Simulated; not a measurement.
Results of a calculation; reference values are marked as such.
Species: Np IV. Configuration: [Rn] 5f4 (the NIST ground configuration).

Level of theory: scalar-relativistic Kohn-Sham, r2SCAN, spin-polarised, spherical densities, finite nucleus; open shells are filled with parallel spins first (spin-orbit coupling, left out, can overturn this in heavy ions); meta-GGA in the generalised Kohn-Sham scheme; Fermi nuclear charge, rms radius 5.7436 fm (a radial shooting solver on a logarithmic mesh with Libxc functionals).

Energy parts (eV):
total: -782339.33
kinetic: 923053.28
electron-nucleus: -1980892.48
Hartree: 288584.93
exchange-correlation: -13085.06

Orbitals (lengths in bohr, moments of r in powers of bohr):
orbital,occ.,eigenvalue (eV),<r^2>,<1/r>,<r^4>,<r>
1s up,1,-119181.1,0.0002541,125.0,1.852e-07,0.01344
1s down,1,-119181.1,0.0002541,125.0,1.852e-07,0.01344
2s up,1,-22433.85,0.003788,29.49,0.00002521,0.05639
2s down,1,-22433.86,0.003788,29.49,0.00002521,0.05639
2p up,3,-18580.63,0.003406,24.49,0.00002319,0.05269
2p down,3,-18580.64,0.003405,24.49,0.00002319,0.05269
3s up,1,-5717.877,0.02423,10.87,0.0008867,0.1454
3s down,1,-5717.319,0.02423,10.87,0.0008866,0.1454
3p up,3,-4647.188,0.02610,9.467,0.001067,0.1499
3p down,3,-4646.607,0.02609,9.467,0.001067,0.1499
3d up,5,-3728.760,0.02178,8.762,0.0008268,0.1365
3d down,5,-3728.324,0.02178,8.763,0.0008266,0.1365
4s up,1,-1493.165,0.1116,4.742,0.01780,0.3146
4s down,1,-1492.894,0.1116,4.741,0.01781,0.3146
4p up,3,-1142.246,0.1304,4.168,0.02479,0.3390
4p down,3,-1142.066,0.1305,4.167,0.02480,0.3390
4d up,5,-791.7910,0.1424,3.763,0.03117,0.3518
4d down,5,-791.5732,0.1423,3.762,0.03115,0.3518
4f up,7,-423.0057,0.1412,3.417,0.03552,0.3475
4f down,7,-422.5396,0.1411,3.417,0.03541,0.3474
5s up,1,-353.6000,0.4803,2.132,0.3231,0.6557
5s down,1,-351.9554,0.4777,2.140,0.3195,0.6540
5p up,3,-245.1943,0.6101,1.840,0.5313,0.7376
5p down,3,-242.8407,0.6061,1.849,0.5247,0.7351
5d up,5,-130.7329,0.8467,1.532,1.084,0.8636
5d down,5,-127.7020,0.8419,1.540,1.077,0.8607
5f up,4,-27.9017,2.138,0.9910,9.002,1.332
5f down,0,-24.7275,2.242,0.9789,10.25,1.358
6s up,1,-75.0209,2.289,0.9210,7.446,1.433
6s down,1,-72.2912,2.348,0.9077,7.896,1.450
6p up,3,-48.0917,3.357,0.7446,16.33,1.732
6p down,3,-46.1288,3.459,0.7306,17.41,1.758

The highest occupied level is 5f up at -27.902 eV. The density falls to 0.001 e/bohr^3 at r = 3.54 bohr. Summed over all electrons, <r^2> = 51.54 bohr^2, which gives a Langevin (diamagnetic) susceptibility term of -40.8 x 10^-6 cm^3/mol. The electron density at the nucleus is 7.463e+06 e/bohr^3 (large components only). Spin moment in Bohr magnetons: 4.

Timing: the calculation behind this took 0.28 s of wall time on one thread (processor not recorded).
